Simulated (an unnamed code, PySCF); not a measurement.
Isomers of C2H4BN. Gas-phase values, no solvent. One relaxed conformer stands for each flexible species; it need not be the lowest. Strings in code marks are SMILES. Quantity: electronic energy of isomers of C2H4BN relative to `C=CB=N` (C–C–B–N torsion 179°). Level 1: PBE-D3(BJ)/def2-TZVP // CAM-B3LYP-D3(BJ)/def2-TZVP (PySCF). Level 2: frozen-core CCSD(T)/cc-pVTZ // CAM-B3LYP-D3(BJ)/def2-TZVP (unnamed code).

| case | level 1 (kcal/mol) | level 2 (kcal/mol) |
|---|---|---|
| `CBC#N` | 6.7 | 2.9 |
| `BN=C=C` (H–B–N–C torsion 158°) | 11.4 | 18.5 |
| `BNC#C` (H–B–N–C torsion 0°) | 29.9 | 29.0 |
| `BC#CN` | 37.6 | withheld |
| `[H]/N=C\C=B` (B–C–C–N torsion 180°) | 50.3 | 53.9 |
| `CB=C=N` | 54.4 | 59.6 |
| `[H]/B=C/N=C` (B–C–N–C torsion 180°) | 62.7 | 66.5 |

Task: Fit level 2 = a + b·x to the 6 complete rows by least squares, with x = level 1 in kcal/mol. Give a, b and the rms residual, and predict the withheld value.

Result: Means of the 6 rows: x̄ = 35.9, ȳ = 38.4 kcal/mol. Σ(x − x̄)² = 2756.7 and Σ(x − x̄)(y − ȳ) = 2949, so b = 1.070 and a = ȳ − b·x̄ = -0.01 kcal/mol. The rms residual is 3.40 kcal/mol. At x = 37.6 the line gives 40.2 kcal/mol. The run for `BC#CN` gave 43.0 kcal/mol, so the line is off by 2.8 kcal/mol, within twice the rms residual.

Codes: unnamed code, PySCF.
